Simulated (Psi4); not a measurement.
## Nuclear repulsion and electron count by hand

System: HO, charge +1, triplet, geometry from GFN2-xTB (a state made from the parent by changing its charge; the spin is typed, not shown lowest). Level: R2SCAN/6-31G in Psi4. Sums are taken with unrounded values, so a last digit can differ.

Coordinates (Å):

```
atom        x        y         z
----  -------  -------  --------
O1    0.00000  0.00000  -0.11664
H2    0.00000  0.00000   0.93309
```

Problem. Work out the nuclear repulsion energy and the numbers of alpha and beta electrons.

Solution. In atomic units each pair adds Z_i Z_j / r_ij, with r in bohr (1 bohr = 0.529177 Å).
| pair | r (Å) | r (bohr) | Z_i Z_j | term (Eh) |
|---|---|---|---|---|
| O1-H2 | 1.0497 | 1.9837 | 8 | 4.0329 |
The sum is 4.0329 Eh; Psi4 gives 4.0329 Eh. The atomic numbers add up to 9, so at charge +1 there are 8 electrons; multiplicity 3 means 2 unpaired, so 5 alpha and 3 beta.
